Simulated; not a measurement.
The gradient vanishes at this geometry of HfO2, reached from a start meant as Hf(O)2.

```xyz
3

Hf     0.4842     0.4316    -0.9880
O      0.4144    -0.5094     0.6875
O     -0.8986     0.0778     0.3005
```
Charge 0, spin multiplicity 1.

Minimum or saddle, according to PBE/def2-TZVP with def2 ECPs, restricted?

Minimum. Harmonic wavenumbers (cm⁻¹): 586, 586, 892. Another start of this set ends 72.4 kcal/mol lower at this level (the intended structure, SMILES [O]=[Hf]=[O]; C2v). Spin–orbit coupling is left out, which matters for heavy atoms.
